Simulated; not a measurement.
A short molecular-dynamics run on (Me2In-mu-CCH)2 (C₈H₁₄In₂).

```yaml
crystal:
  periodic: [false, false, false]
  atoms:
    - {symbol: In, position_ang: [-0.924300, 1.270715, 0.472493]}
    - {symbol: C, position_ang: [-1.241989, 1.163287, 2.617344]}
    - {symbol: C, position_ang: [-1.432008, 2.499173, -1.243686]}
    - {symbol: C, position_ang: [-1.385636, -0.916011, -0.264967]}
    - {symbol: C, position_ang: [-2.425723, -1.567581, -0.450663]}
    - {symbol: In, position_ang: [0.925805, -1.272575, -0.472624]}
    - {symbol: C, position_ang: [1.412745, -2.492289, 1.256644]}
    - {symbol: C, position_ang: [1.273920, -1.194111, -2.614380]}
    - {symbol: C, position_ang: [1.388579, 0.918059, 0.242956]}
    - {symbol: C, position_ang: [2.405450, 1.605789, 0.426904]}
    - {symbol: H, position_ang: [-0.758033, 0.242602, 2.994501]}
    - {symbol: H, position_ang: [-0.790725, 2.043932, 3.113536]}
    - {symbol: H, position_ang: [-2.324886, 1.127154, 2.844070]}
    - {symbol: H, position_ang: [-1.063536, 3.532845, -1.098308]}
    - {symbol: H, position_ang: [-0.951348, 2.061352, -2.138858]}
    - {symbol: H, position_ang: [-2.529365, 2.515996, -1.388367]}
    - {symbol: H, position_ang: [-3.334671, -2.136086, -0.613315]}
    - {symbol: H, position_ang: [0.986186, -2.008652, 2.155679]}
    - {symbol: H, position_ang: [2.510655, -2.574844, 1.371434]}
    - {symbol: H, position_ang: [0.977368, -3.503781, 1.143620]}
    - {symbol: H, position_ang: [2.358111, -1.110142, -2.821585]}
    - {symbol: H, position_ang: [0.753896, -0.305804, -3.020011]}
    - {symbol: H, position_ang: [0.875759, -2.105458, -3.100526]}
    - {symbol: H, position_ang: [3.293756, 2.206439, 0.588099]}
basis:
  gaussian: {orbitals: def2-SVP}
hamiltonian: {xc: {name: BLYP}}
md: {timestep: 1 fs, n_steps: 25, ensemble: nvt_nose_hoover, temperature: 1500, initial_velocities: maxwell_boltzmann, seed: 135}
scf: {omitted_lower_state_checks: [starts]}
```

```sh
$ dft run in.yaml --threads 2 --pin off --events-out ev --progress --plain --max-ram 22528MiB --backend cuda --devices 0, --max-vram 18GiB
```

| step | time (fs) | potential energy (eV) | kinetic (eV) | T (K) | conserved (eV) |
| --- | --- | --- | --- | --- | --- |
| 0 | 0.0 | -18854.4475 | 4.2656 | 1500 | -18850.1819 |
| 1 | 1.0 | -18854.2033 | 4.0365 | 1419 | -18850.1668 |
| 2 | 2.0 | -18853.6979 | 3.5598 | 1252 | -18850.1382 |
| 3 | 3.0 | -18853.3429 | 3.2098 | 1129 | -18850.1333 |
| 4 | 4.0 | -18853.2244 | 3.0758 | 1082 | -18850.1491 |
| 5 | 5.0 | -18853.1221 | 2.9648 | 1043 | -18850.1583 |
| 6 | 6.0 | -18852.8854 | 2.7323 | 961 | -18850.1547 |
| 7 | 7.0 | -18852.5688 | 2.4306 | 855 | -18850.1405 |
| 8 | 8.0 | -18852.3963 | 2.2725 | 799 | -18850.1269 |
| 9 | 9.0 | -18852.5578 | 2.4241 | 852 | -18850.1378 |
| 10 | 10.0 | -18852.8911 | 2.7328 | 961 | -18850.1640 |
| 11 | 11.0 | -18853.0212 | 2.8571 | 1005 | -18850.1715 |
| 12 | 12.0 | -18852.8382 | 2.6950 | 948 | -18850.1525 |
| 13 | 13.0 | -18852.6104 | 2.4861 | 874 | -18850.1356 |
| 14 | 14.0 | -18852.5780 | 2.4475 | 861 | -18850.1438 |
| 15 | 15.0 | -18852.6347 | 2.4927 | 877 | -18850.1577 |
| 16 | 16.0 | -18852.5733 | 2.4321 | 855 | -18850.1594 |
| 17 | 17.0 | -18852.3562 | 2.2260 | 783 | -18850.1510 |
| 18 | 18.0 | -18852.1153 | 2.0015 | 704 | -18850.1371 |
| 19 | 19.0 | -18852.0690 | 1.9669 | 692 | -18850.1280 |
| 20 | 20.0 | -18852.3434 | 2.2325 | 785 | -18850.1398 |
| 21 | 21.0 | -18852.7604 | 2.6312 | 925 | -18850.1618 |
| 22 | 22.0 | -18852.9956 | 2.8639 | 1007 | -18850.1687 |
| 23 | 23.0 | -18852.9451 | 2.8335 | 996 | -18850.1534 |
| 24 | 24.0 | -18852.8276 | 2.7371 | 962 | -18850.1371 |
| 25 | 25.0 | -18852.8681 | 2.7745 | 976 | -18850.1451 |

Velocities are drawn at the set temperature; a run this short doesn't reach equilibrium.

In the def2 sets In takes a core potential; there is no spin–orbit coupling.

Frames (Å, forces in eV/Å):

```xyz
24
time=0.0 fs
In   -0.924    1.271    0.472   -0.113    0.157    0.058
C    -1.242    1.163    2.617   -0.049   -0.003    0.280
C    -1.432    2.499   -1.244   -0.073    0.169   -0.217
C    -1.386   -0.916   -0.265   -0.282   -0.181   -0.051
C    -2.426   -1.568   -0.451   -0.037   -0.028   -0.009
In    0.926   -1.273   -0.473    0.112   -0.155   -0.057
C     1.413   -2.492    1.257    0.070   -0.168    0.218
C     1.274   -1.194   -2.614    0.052   -0.001   -0.279
C     1.389    0.918    0.243    0.279    0.187    0.049
C     2.405    1.606    0.427    0.039    0.023    0.008
H    -0.758    0.243    2.995   -0.017    0.022    0.020
H    -0.791    2.044    3.114   -0.011   -0.004    0.015
H    -2.325    1.127    2.844    0.004    0.003    0.017
H    -1.064    3.533   -1.098   -0.010    0.005   -0.014
H    -0.951    2.061   -2.139   -0.018    0.028   -0.002
H    -2.529    2.516   -1.388    0.003    0.015   -0.011
H    -3.335   -2.136   -0.613    0.048    0.028    0.009
H     0.986   -2.009    2.156    0.017   -0.029    0.002
H     2.511   -2.575    1.371   -0.002   -0.013    0.012
H     0.977   -3.504    1.144    0.012   -0.005    0.014
H     2.358   -1.110   -2.822   -0.004   -0.004   -0.017
H     0.754   -0.306   -3.020    0.017   -0.020   -0.020
H     0.876   -2.105   -3.101    0.009    0.005   -0.015
H     3.294    2.206    0.588   -0.046   -0.031   -0.009
24
time=2.0 fs
In   -0.915    1.277    0.473   -0.295    0.021    0.192
C    -1.266    1.141    2.649    3.259   -2.600   -0.963
C    -1.431    2.497   -1.266   -1.779   -1.212    0.508
C    -1.396   -0.939   -0.243    0.487    0.248    0.019
C    -2.419   -1.580   -0.495   -0.384   -0.100    0.112
In    0.926   -1.268   -0.474   -0.067    0.036    0.273
C     1.422   -2.482    1.250    1.677   -0.611    0.144
C     1.223   -1.232   -2.587    0.322    1.905   -0.699
C     1.363    0.925    0.259    0.078   -0.029   -0.158
C     2.380    1.612    0.415    1.581    0.933    0.656
H    -0.674    0.175    2.990   -1.393    1.441   -0.489
H    -0.793    1.953    3.132    0.666    1.524    0.805
H    -2.291    1.133    2.802   -2.599   -0.329    0.686
H    -0.915    3.417   -1.134    0.014    1.788    0.366
H    -0.983    2.088   -2.147    0.352   -0.901   -1.037
H    -2.574    2.474   -1.365    1.281    0.598    0.062
H    -3.342   -2.105   -0.639   -0.296   -0.256   -0.149
H     1.014   -2.058    2.168   -0.526    0.203    0.320
H     2.567   -2.559    1.469   -1.529   -0.148   -0.652
H     0.953   -3.473    1.027    0.396    0.164    0.367
H     2.285   -1.180   -2.803    1.075    0.126    0.169
H     0.831   -0.304   -3.120   -0.154   -0.867    0.580
H     0.950   -2.128   -3.093   -0.978   -1.218   -0.632
H     3.305    2.197    0.684   -1.189   -0.715   -0.481
24
time=5.0 fs
In   -0.901    1.286    0.475   -0.685   -0.139    0.357
C    -1.285    1.094    2.692    1.351   -0.484   -0.665
C    -1.437    2.489   -1.296    1.238   -0.319   -0.003
C    -1.409   -0.972   -0.210    0.719    0.314   -0.029
C    -2.411   -1.599   -0.560   -0.829   -0.161    0.268
In    0.927   -1.261   -0.476   -0.331    0.243    0.851
C     1.445   -2.470    1.240    0.903   -0.396    0.722
C     1.149   -1.278   -2.553    1.691    0.491   -2.950
C     1.325    0.935    0.282    0.599    0.167   -0.327
C     2.350    1.627    0.401    0.597    0.171    0.797
H    -0.649    0.170    2.952   -1.462    0.641   -0.148
H    -0.759    1.914    3.210   -0.359    0.340    0.026
H    -2.393    1.117    2.784    0.435   -0.435    0.495
H    -0.707    3.350   -1.163   -1.672    0.242    0.125
H    -1.011    2.066   -2.225   -0.272   -0.642    0.014
H    -2.554    2.457   -1.326    0.566    1.084   -0.072
H    -3.372   -2.077   -0.688    0.022   -0.175   -0.226
H     1.018   -2.120    2.203   -0.650    0.050   -0.353
H     2.548   -2.548    1.565   -0.967   -0.347   -1.084
H     0.947   -3.415    0.882    0.671    0.067    0.803
H     2.246   -1.275   -2.760    0.459    0.144    0.600
H     0.931   -0.366   -3.224   -0.667   -0.989    0.980
H     0.993   -2.233   -3.118   -0.963    0.271    0.323
H     3.244    2.137    0.791   -0.396   -0.138   -0.504
24
time=8.0 fs
In   -0.888    1.295    0.476   -1.208   -0.215    0.512
C    -1.295    1.045    2.728   -1.911    4.116   -0.858
C    -1.434    2.477   -1.327    3.883   -0.452   -0.714
C    -1.417   -1.003   -0.177   -0.251   -0.290   -0.524
C    -2.409   -1.619   -0.624   -0.208    0.399    0.792
In    0.927   -1.253   -0.478   -0.542    0.315    1.251
C     1.474   -2.461    1.236   -2.207    0.430    0.513
C     1.088   -1.321   -2.538    3.191   -1.914   -2.892
C     1.292    0.947    0.303    1.149    0.347   -0.491
C     2.324    1.642    0.393   -1.369   -1.019    0.175
H    -0.731    0.197    2.906    0.784   -2.712    0.718
H    -0.751    1.908    3.293   -1.131   -0.940   -0.733
H    -2.477    1.065    2.810    2.297   -0.366    0.312
H    -0.631    3.315   -1.182   -2.097   -0.358   -0.183
H    -1.060    1.990   -2.303   -0.653    0.106    1.198
H    -2.497    2.531   -1.293   -1.221    1.090   -0.112
H    -3.400   -2.063   -0.757    0.439   -0.035   -0.231
H     0.969   -2.176    2.208   -0.327   -0.008   -0.944
H     2.465   -2.566    1.577    2.125   -0.495   -0.222
H     0.995   -3.356    0.803    0.342   -0.661    0.663
H     2.245   -1.358   -2.669   -0.696    0.082    0.510
H     0.975   -0.501   -3.253   -1.047    0.551    0.049
H     0.954   -2.323   -3.119   -0.710    1.175    0.974
H     3.159    2.069    0.863    1.368    0.852    0.233
24
time=11.0 fs
In   -0.876    1.304    0.478   -1.787   -0.253    0.676
C    -1.314    1.019    2.759    1.244    0.003   -1.387
C    -1.409    2.461   -1.361   -1.085   -1.165    0.527
C    -1.427   -1.036   -0.148   -1.153   -0.749   -1.132
C    -2.407   -1.636   -0.682    1.049    1.150    1.470
In    0.927   -1.246   -0.478   -0.811    0.272    1.323
C     1.490   -2.449    1.235   -0.352   -0.093    0.255
C     1.049   -1.376   -2.544    2.917   -0.751   -1.019
C     1.267    0.960    0.320    0.578   -0.270   -0.663
C     2.291    1.652    0.387    1.254    0.366    1.345
H    -0.780    0.050    2.908   -0.442    0.287    0.211
H    -0.829    1.834    3.323   -0.108    0.027    0.095
H    -2.392    0.983    2.863   -0.558   -0.151    0.281
H    -0.717    3.265   -1.214    0.328    1.380   -0.140
H    -1.158    1.918   -2.292   -0.129   -0.113    0.178
H    -2.511    2.693   -1.271    0.882    0.205   -0.277
H    -3.396   -2.055   -0.846    0.134   -0.188   -0.287
H     0.890   -2.231    2.142   -0.093    0.218   -0.226
H     2.524   -2.622    1.561    0.365    0.090   -0.318
H     1.072   -3.351    0.779    0.033   -0.903    0.303
H     2.193   -1.434   -2.538   -0.414    0.029   -0.255
H     0.933   -0.596   -3.275   -0.802    1.083   -0.291
H     0.852   -2.328   -3.046   -0.708   -0.497    0.139
H     3.160    2.059    0.938   -0.342    0.023   -0.808
24
time=13.0 fs
In   -0.869    1.310    0.480   -2.152   -0.246    0.796
C    -1.323    1.005    2.775    2.889   -2.862   -2.411
C    -1.393    2.447   -1.383   -2.999   -0.382    1.869
C    -1.438   -1.061   -0.133   -1.102   -0.631   -1.248
C    -2.403   -1.643   -0.714    1.120    1.158    1.585
In    0.926   -1.241   -0.478   -1.021    0.181    1.323
C     1.498   -2.441    1.235    1.315   -1.347   -0.357
C     1.034   -1.417   -2.552    1.754    1.383   -0.855
C     1.252    0.968    0.329    0.388   -0.556   -0.713
C     2.272    1.659    0.387    2.133    0.798    1.690
H    -0.822   -0.061    2.925   -0.756    2.002   -0.009
H    -0.893    1.780    3.342    0.918    1.257    1.109
H    -2.343    0.920    2.913   -2.847   -0.170    0.344
H    -0.777    3.284   -1.243    1.375    1.722   -0.294
H    -1.234    1.866   -2.270    0.227   -0.484   -0.848
H    -2.493    2.817   -1.268    1.434   -0.663   -0.371
H    -3.383   -2.057   -0.918    0.068   -0.207   -0.292
H     0.832   -2.258    2.082   -0.020    0.333    0.447
H     2.598   -2.659    1.538   -1.435    0.668   -0.381
H     1.127   -3.389    0.779    0.121   -0.239    0.336
H     2.137   -1.483   -2.458    0.468   -0.090   -0.853
H     0.865   -0.609   -3.303   -0.286    0.030    0.601
H     0.751   -2.344   -2.984   -0.774   -1.485   -0.352
H     3.158    2.060    0.958   -0.817   -0.170   -1.119
24
time=16.0 fs
In   -0.859    1.318    0.483   -2.582   -0.201    0.909
C    -1.324    0.968    2.784   -0.828   -1.022   -0.682
C    -1.385    2.426   -1.404   -0.518    1.957    1.459
C    -1.460   -1.102   -0.117   -0.023    0.124   -0.776
C    -2.391   -1.647   -0.755   -0.211    0.340    0.920
In    0.925   -1.233   -0.477   -1.166   -0.033    1.223
C     1.516   -2.439    1.234    0.337   -2.111   -0.756
C     1.021   -1.471   -2.571   -0.547    0.073   -1.286
C     1.233    0.978    0.338    1.121   -0.277   -0.684
C     2.256    1.674    0.398    0.136   -0.283    0.691
H    -0.929   -0.090    2.949    0.261    1.171    0.047
H    -0.931    1.773    3.439    0.224   -0.346   -0.061
H    -2.429    0.819    3.003    0.612    0.516   -0.458
H    -0.783    3.400   -1.315    0.331   -1.367   -0.811
H    -1.332    1.761   -2.288    0.275    0.455    0.016
H    -2.377    2.951   -1.289   -0.044   -1.039   -0.198
H    -3.356   -2.073   -1.047    0.453    0.005   -0.138
H     0.750   -2.277    2.022    0.720    0.219    0.313
H     2.610   -2.665    1.482   -1.079    0.921    0.265
H     1.217   -3.456    0.805    0.026    0.584    0.280
H     2.094   -1.565   -2.404    0.947   -0.287   -1.427
H     0.748   -0.633   -3.297    0.362   -0.693    0.922
H     0.554   -2.448   -2.906    0.454    0.724    0.383
H     3.110    2.055    0.916    0.740    0.569   -0.152
24
time=19.0 fs
In   -0.851    1.327    0.486   -2.828   -0.192    0.992
C    -1.330    0.925    2.788   -2.852    3.220    0.338
C    -1.381    2.416   -1.416    1.445    1.105    0.053
C    -1.482   -1.142   -0.107    1.189    0.921   -0.056
C    -2.379   -1.649   -0.789   -1.147   -0.358    0.045
In    0.923   -1.225   -0.475   -0.967   -0.328    0.844
C     1.536   -2.450    1.227   -2.728   -1.084   -0.980
C     1.006   -1.524   -2.597   -0.034   -1.827    0.468
C     1.222    0.985    0.342    1.521   -0.172   -0.590
C     2.241    1.688    0.414   -0.208   -0.515    0.472
H    -1.010   -0.043    2.981    1.693   -2.286    0.474
H    -0.946    1.745    3.535   -0.302   -1.362   -1.202
H    -2.487    0.758    3.059    1.753    0.844   -0.912
H    -0.752    3.418   -1.450    0.233   -2.119   -0.522
H    -1.405    1.692   -2.307    0.321    1.144    0.882
H    -2.271    3.005   -1.326   -1.985   -0.269    0.157
H    -3.294   -2.090   -1.189    0.329    0.031   -0.063
H     0.728   -2.277    1.989    1.093    0.126    0.130
H     2.551   -2.596    1.451    1.978    0.625    1.153
H     1.308   -3.481    0.851   -0.334    0.126   -0.143
H     2.117   -1.669   -2.471   -0.493   -0.152   -1.501
H     0.656   -0.705   -3.223    0.194    0.399   -0.290
H     0.391   -2.505   -2.804    1.253    1.474    0.280
H     3.117    2.096    0.854    0.877    0.647   -0.027
24
time=22.0 fs
In   -0.846    1.335    0.491   -2.870   -0.211    1.072
C    -1.353    0.899    2.794    0.130   -0.740   -0.367
C    -1.369    2.415   -1.425   -0.713    1.079    0.659
C    -1.496   -1.175   -0.098    1.250    1.061   -0.045
C    -2.376   -1.653   -0.822   -0.602   -0.267    0.004
In    0.920   -1.217   -0.472   -0.594   -0.576    0.412
C     1.541   -2.469    1.213    0.574   -0.263   -0.478
C     0.991   -1.589   -2.621    1.157   -0.037    1.160
C     1.222    0.991    0.342    1.146   -0.527   -0.501
C     2.226    1.698    0.433    2.309    0.869    1.047
H    -0.968   -0.133    3.042    0.354    0.620   -0.421
H    -0.979    1.616    3.541    0.410    0.283   -0.125
H    -2.415    0.765    3.041   -0.612    0.330   -0.498
H    -0.697    3.269   -1.630    0.832   -0.432   -0.099
H    -1.453    1.709   -2.263    0.137   -0.118   -0.114
H    -2.305    3.024   -1.352   -0.285   -0.749    0.196
H    -3.206   -2.106   -1.337   -0.150   -0.109   -0.145
H     0.789   -2.264    1.973    0.094    0.220    0.764
H     2.615   -2.468    1.505   -0.342    0.528    0.291
H     1.373   -3.498    0.887   -0.285   -0.591   -0.331
H     2.105   -1.787   -2.662   -0.970    0.002   -0.902
H     0.582   -0.749   -3.166    0.142    0.549   -0.588
H     0.324   -2.452   -2.680    0.107   -0.498   -0.286
H     3.183    2.183    0.785   -1.217   -0.421   -0.702
24
time=25.0 fs
In   -0.842    1.343    0.496   -2.740   -0.215    1.067
C    -1.375    0.869    2.797    2.618   -2.514   -1.335
C    -1.361    2.422   -1.430   -1.446    0.941    0.832
C    -1.502   -1.202   -0.089    0.405    0.704   -0.740
C    -2.376   -1.659   -0.855    0.110   -0.107    0.185
In    0.917   -1.210   -0.469   -0.208   -0.813    0.114
C     1.548   -2.491    1.196    2.128    0.332    0.716
C     0.984   -1.653   -2.638    0.330    2.304    0.367
C     1.230    0.993    0.338    1.479   -0.281   -0.333
C     2.226    1.714    0.460    1.127    0.255    0.325
H    -0.892   -0.190    3.071   -0.853    1.748   -0.920
H    -0.976    1.511    3.540    0.860    1.501    0.837
H    -2.402    0.799    2.982   -2.382   -0.199   -0.019
H    -0.575    3.078   -1.820    0.381    0.526    0.402
H    -1.491    1.715   -2.227   -0.248   -1.248   -0.616
H    -2.368    2.985   -1.361    1.242   -0.473    0.089
H    -3.125   -2.128   -1.495    0.087    0.142    0.263
H     0.865   -2.236    2.015   -0.170   -0.094    0.296
H     2.662   -2.303    1.585   -1.959   -0.395   -0.826
H     1.416   -3.554    0.900    0.084    0.136    0.091
H     2.019   -1.907   -2.931   -0.293   -0.086   -0.251
H     0.524   -0.757   -3.154    0.583   -0.760    0.068
H     0.264   -2.437   -2.576   -0.674   -1.320   -0.441
H     3.164    2.245    0.664   -0.461   -0.082   -0.170
```

Run time 47 s (2 threads of AMD EPYC 7R13 on a shared host and a share (18 GiB) of an NVIDIA H100 80GB HBM3), peak host memory 0.93 GiB.
